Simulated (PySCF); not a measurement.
Spectrum to structure. Theory: PySCF 2.14.0, density-fitted response routines, TDDFT CAM-B3LYP/def2-SVPD, vertical, gas phase, core orbitals frozen in the response. Geometries: GFN2-xTB, one conformer each.

| state | ν̃ (cm⁻¹) | f | main configurations (H = HOMO, L = LUMO) |
| --- | --- | --- | --- |
| S1 | 59300 | 0.016 | H→L+2 (35%), H→L (30%), H→L+1 (16%) |
| S2 | 63490 | 0.0047 | H→L+1 (48%), H→L (30%) |
| S3 | 64480 | 0.071 | H→L+2 (24%), H→L (24%), H→L+1 (21%) |
| S4 | 66620 | 0.044 | H-1→L (44%), H-1→L+1 (21%), H→L+3 (14%) |
| S5 | 68200 | 0.014 | H-1→L+2 (32%), H-1→L (25%), H-1→L+1 (22%) |
| S6 | 68850 | 0.0079 | H-2→L+2 (30%), H-2→L (28%), H-2→L+3 (10%) |
| S7 | 69890 | 0.022 | H-1→L+2 (28%), H-1→L+3 (25%), H-1→L+1 (14%) |
| S8 | 70440 | 0.129 | H→L+2 (24%), H→L+3 (23%), H→L+4 (20%) |

Problem. Which structure fits? All have the formula C4H8F2Si.
A. `C(F)(F)[C@]1(C)C[SiH2]1`
B. `[C@@H]1(CC[C@@H](F)[SiH2]1)F`
C. `F[C@@H]1CC[SiH2][C@H]1F`
D. `FC(F)C[C@H]1C[SiH2]1`
E. `C=C([SiH3])CC(F)F`

Solution. C. Its S1, at 7.35 eV, is the highest among the candidates; the nearest of the others has S1 at 7.07 eV. S1 is HOMO→LUMO+2 (35%), HOMO→LUMO (30%), HOMO→LUMO+1 (16%). Löwdin shares by element: HOMO carbon 40% or more, silicon 20%, fluorine 18% or more (atoms not listed hold the other 22%); LUMO silicon 28%, hydrogen 18% or more, carbon 12% or more (atoms not listed hold the other 42%). At the same level the other candidates give, for their lowest levels:
- `C=C([SiH3])CC(F)F`: 6.77 eV (f 0.004); 6.97 eV (f 0.313); 7.46 eV (f 0.010); 8.08 eV (f 0.003); 8.38 eV (f 0.004); T1 4.25 eV; HOMO -9.33, LUMO 0.45 eV
- `F[C@@H]1CC[C@H](F)[SiH2]1`: 7.07 eV (f 0.010); 7.33 eV (f 0.033); 7.45 eV (f 0.027); 7.94 eV (f 0.025); 8.24 eV (f 0.049); T1 6.51 eV; HOMO -9.35, LUMO 1.03 eV
- `C[C@@]1(C(F)F)C[SiH2]1`: 6.43 eV (f 0.238); 6.59 eV (f 0.002); 7.10 eV (f 0.028); 7.17 eV (f 0.007); 7.33 eV (f 0.013); T1 4.96 eV; HOMO -8.53, LUMO 0.73 eV
- `FC(F)C[C@H]1C[SiH2]1`: 6.38 eV (f 0.063); 6.43 eV (f 0.149); 6.92 eV (f 0.013); 7.02 eV (f 0.038); 7.34 eV (f 0.007); T1 4.99 eV; HOMO -8.27, LUMO 0.98 eV
Triplets come from the Tamm–Dancoff approximation.

Time and hardware: 5 timed runs behind this (TDDFT CAM-B3LYP/def2-SVPD; inputs of 15 atoms) needed 30 to 98 s of wall time each (median 84 s), on one thread of AMD EPYC 7R43 or Arm Neoverse N1. The hosts were shared, so the times are rough.
